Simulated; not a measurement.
silylmethoxysilane (CH₈OSi₂), SMILES [SiH3]CO[SiH3].

The structure is a stationary point at B3LYP-D3(BJ)/def2-SVP. Other conformers were not sampled.

Two levels are set side by side: PBE/def2-TZVPD and CAM-B3LYP/def2-TZVPD. Energy differences of separate SCF runs at the same geometry; the states with an electron removed or added have multiplicity 2 and 2. Differences are taken from unrounded values.

| quantity | CAM-B3LYP | PBE | PBE minus CAM-B3LYP |
|---|---|---|---|
| vertical ionisation energy (eV) | 9.83 | 9.33 | -0.50 |
| vertical singlet–triplet gap (eV) | 6.26 | 5.39 | -0.87 |
